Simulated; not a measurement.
Isolated molecules relaxed with PBE0-D4/def2-TZVP; ΔE leaves out vibrations. CBS: MP2 limit from def2 TZ/QZ plus the TZ coupled-cluster correction, frozen cores. For Mg outer-core shells are correlated without core-valence functions, which leaves a few kJ/mol of doubt a bond. Each species was taken in one conformer, which may not be the lowest.

Consider the redistribution: `[OH][Mg][Cl]` + `CC[SiH2]C#N` → `C[CH2][Mg][OH]` + `N#C[SiH2]Cl`.

| species | CCSD(T)/CBS(def2) energy (Eh) |
| --- | --- |
| `[OH][Mg][Cl]` | -735.57273 |
| `CC[SiH2]C#N` | -462.15225 |
| `C[CH2][Mg][OH]` | -354.82367 |
| `N#C[SiH2]Cl` | -842.84721 |

(1) Work out ΔE.

Largest T1 diagnostic among the species: 0.012.

Answers

(1) ΔE = (-354.82367) + (-842.84721) − (-735.57273) − (-462.15225) = 0.05410 Eh = +1.47 eV.

The D4 term adds +0.03 eV with B3LYP and +0.02 eV with PBE0; it sums over pairs of atoms, weighted by their polarisabilities, and B3LYP, whose exchange is more repulsive, gets the larger term. At CCSD(T), def2-SVP lies +0.16 eV from the extrapolated value and def2-TZVPP −0.00 eV. From BLYP to BHLYP (50 % exact exchange), in def2-TZVPP and without D4, ΔE moves by +0.20 eV.

B3LYP here is the variant with VWN-RPA as its local correlation; programs differ in this.

Wall times of runs on species here (4 to 12 atoms): PBE0-D4/def2-TZVPP single point (4 runs), 0.65 to 2.1 s each; PBE0-D4/def2-TZVP vibrational analysis (4 runs), 8.5 s to 2.6 min each. They ran on 2 to 4 threads of Arm Neoverse V1 or Arm Neoverse V2 (where recorded). Some hosts were shared, and the program was a development build.
